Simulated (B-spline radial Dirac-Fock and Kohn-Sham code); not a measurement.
# X-ray scattering factor of Np⁵⁶⁺

System: Np⁵⁶⁺ in the configuration [Kr] 4d1.

The run's input, task.json:

```json
{"items": [{
  "Z": 93,
  "q": 56,
  "cfg": [[1, 0, 2], [2, 0, 2], [2, 1, 6], [3, 0, 2], [3, 1, 6], [3, 2, 10], [4, 0, 2], [4, 1, 6], [4, 2, 1]],
  "A": 237,
  "rrms": 5.7436,
  "do": ["scatter"],
  "s": [0.0, 0.05, 0.1, 0.15, 0.2, 0.25, 0.3, 0.35, 0.4, 0.45, 0.5, 0.6, 0.7, 0.8, 0.9, 1.0, 1.1, 1.2, 1.4, 1.6, 1.8, 2.0, 2.5, 3.0, 3.5, 4.0, 5.0, 6.0],
  "pz": [0, 0.1, 0.2, 0.3, 0.4, 0.5, 0.6, 0.8, 1.0, 1.2, 1.4, 1.6, 1.8, 2.0, 2.5, 3.0, 4.0, 5.0, 7.0, 10.0, 15.0, 20.0, 30.0, 40.0, 60.0, 100.0],
  "hv_scatter": [1000, 2000, 5000, 10000, 17479.3, 30000, 500000, 1000000]
}]}
```

Launch: `python xray_run.py task.json out`

Level of theory: Dirac-Fock densities; a radial finite-basis atomic code. f₀ is the Fourier transform of the spherical electron density, S the Waller-Hartree incoherent function, and s = sin θ/λ.

```tsv
s (Å⁻¹)	f₀	S
0	37.000	0.000
0.05	36.976	0.024
0.1	36.902	0.094
0.15	36.781	0.211
0.2	36.612	0.373
0.25	36.396	0.577
0.3	36.136	0.822
0.35	35.833	1.104
0.4	35.489	1.420
0.45	35.106	1.766
0.5	34.688	2.140
0.6	33.753	2.955
0.7	32.708	3.835
0.8	31.577	4.756
0.9	30.385	5.696
1	29.156	6.638
1.1	27.913	7.569
1.2	26.676	8.483
1.4	24.285	10.236
1.6	22.086	11.877
1.8	20.129	13.397
2	18.423	14.790
2.5	15.074	17.719
3	12.564	20.040
3.5	10.495	22.018
4	8.769	23.772
5	6.409	26.688
6	5.227	28.894
```

f₀ starts at the number of electrons, 37, and has fallen to half at s ≈ 1.99 Å⁻¹. The sum of ⟨r²⟩ over the electrons is 1.330 bohr².

Values without a named source are computed, but for edge energies of neutral atoms, which are taken from tables.
